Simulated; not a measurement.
`C#[C][Hf]([F])([F])[F]` + HI → `[F][Hf]([F])([F])[I]` + acetylene  (ligand exchange at the Hf–C bond)

Program: an electronic-structure code. Geometries: PBE0-D4/def2-TZVP. ΔE: electronic, gas phase. CCSD(T)/CBS is the MP2 limit (def2-TZVPP, def2-QZVPP) plus CCSD(T) − MP2 in def2-TZVPP, frozen cores. This one scheme is used for every species. Functionals use def2-TZVPP. B3LYP here is the variant with VWN-RPA as its local correlation; programs differ in this. Elements past krypton have def2 core potentials. For Hf, I outer-core shells are correlated without core-valence functions, which leaves a few kJ/mol of doubt a bond.

```tsv
level	ΔE (kJ/mol)	difference from CCSD(T)/CBS
LDA (SPW92)	-113.9	1.2
revPBE-D4	-106.2	8.9
BLYP-D4	-104.4	10.7
B3LYP-D4	-110.5	4.6
r2SCANh-D4	-116.4	-1.3
CAM-B3LYP-D4	-111.3	3.8
ωB97M-V	-112.8	2.3
B3LYP	-109.5	5.6
r2SCANh	-116.3	-1.2
r2SCAN0	-118.8	-3.7
BHLYP	-115.4	-0.3
LC-ωPBE	-115.6	-0.5
RPA@PBE/def2-TZVPP	-98.7	16.4
CCSD(T)/def2-SVP	-102.7	12.4
MP2/def2-TZVPP	-116.9	-1.8
HF/CBS(def2)	-120.7	-5.6
CCSD(T)/CBS	-115.1	0
```

Largest T1 diagnostic among the species: 0.016.

Leaving LDA and LC-ωPBE aside and taking each functional with its dispersion term where it has one, the values, not all of them listed here, spread over 14.7 kJ/mol, from PBE-QIDH to BLYP-D4. LDA lies −4.7 kJ/mol from PBE without D4. From PBE to PBE0 (25 % exact exchange), in def2-TZVPP and without D4, ΔE moves by −5.7 kJ/mol.

CCSD(T)/CBS has its own doubt, a few kJ/mol and more with outer-core shells, so smaller differences from it don't rank the levels.

Wall times of runs on species here (2 to 7 atoms): BLYP-D4/def2-TZVPP single point (4 runs), 0.3 to 2.2 s each; B3LYP-D4/def2-TZVPP single point (4 runs), 0.4 to 3.9 s each; wB97M-V/def2-TZVPP single point (4 runs), 1.1 to 11 s each; CCSD(T)/def2-TZVPP single point (4 runs), 0.8 s to 3.8 min each. They ran on 2 to 4 threads of Arm Neoverse V1 or Arm Neoverse V2 (where recorded). Some hosts were shared, so the times are rough. The program was a development build.
